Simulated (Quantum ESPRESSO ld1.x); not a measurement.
The mendelevium ion Md23+, 78 electrons, occupied as [Xe] 4f14 5d10. Calculated with ld1.x of Quantum ESPRESSO 7.5: Dirac Kohn-Sham, relativistic LDA (MacDonald-Vosko exchange, VWN5 correlation), spin-unpolarised, spherical densities, point nucleus.

Spin-orbit splittings of the eigenvalues, e(l+1/2) - e(l-1/2), with zeta = 2 splitting/(2l+1) and mean radii in bohr:

| shell | occ. | splitting (eV) | zeta (eV) | <r> j=l-1/2 | <r> j=l+1/2 |
|---|---|---|---|---|---|
| 2p | 6 | 6061 | 4041 | 0.03899 | 0.05048 |
| 3p | 6 | 1434 | 955.9 | 0.1193 | 0.1398 |
| 3d | 10 | ? | ? | 0.1198 | 0.1256 |
| 4p | 6 | 394.3 | 262.9 | 0.2714 | 0.3101 |
| 4d | 10 | 70.18 | 28.07 | 0.3028 | 0.3137 |
| 4f | 14 | 19.89 | 5.683 | 0.2945 | 0.2996 |
| 5p | 6 | 112.3 | 74.89 | 0.5573 | 0.6255 |
| 5d | 10 | 18.60 | 7.441 | 0.6583 | 0.6772 |

Estimate the 3d splitting.

Answer. 274.7 eV (zeta = 109.9 eV).

The run behind this needed 0.92 s of wall time on one thread of Intel Xeon at 2.6 GHz. The host was shared, so the time is rough.
